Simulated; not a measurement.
Reactions of C2H5ClSn (`C=[CH][SnH2][Cl]`).

Isolated molecules relaxed with PBE0-D4/def2-TZVP; ΔE leaves out vibrations. CBS: MP2 limit from def2 TZ/QZ plus the TZ coupled-cluster correction, frozen cores. This one scheme is used for every species. DFT in def2-TZVPP. Open shells (•) are unrestricted, without spin–orbit coupling. def2 core potentials past Kr. For Sn outer-core shells are correlated without core-valence functions, which leaves a few kJ/mol of doubt a bond. Each species was taken in one conformer, which may not be the lowest.

```tsv
reaction	PBE0-D4 (kJ/mol)	HF/CBS(def2) (kJ/mol)	CCSD(T)/CBS(def2) (kJ/mol)
`C=[CH][SnH2][Cl]` + `N=C=O` → `O=C=[N][SnH2][Cl]` + `C=C`	-57	-82	-61
`C=[CH][SnH2][Cl]` + CH₃OH → `C=COC` + `[Cl][SnH3]`	16	20	34
`C=[CH][SnH2][Cl]` + `[OH][AlH][OH]` → `C=C[O][AlH][OH]` + `[Cl][SnH3]`	38	32	56
`C=[CH][SnH2][Cl]` + `F[C](F)F`• → `C=[CH][SnH][Cl]`• + `FC(F)F`	-146	-123	-147
```

Largest T1 diagnostic: 0.019, for `C=[CH][SnH][Cl]`•.

Wall-clock times of runs on species here: PBE0-D4/def2-TZVP vibrational analysis (11 runs), 11 s to 2.3 min each. They ran on 2 to 4 threads of various AMD EPYC, Arm Neoverse and Intel Xeon processors (where recorded). Some shared hosts; development build.
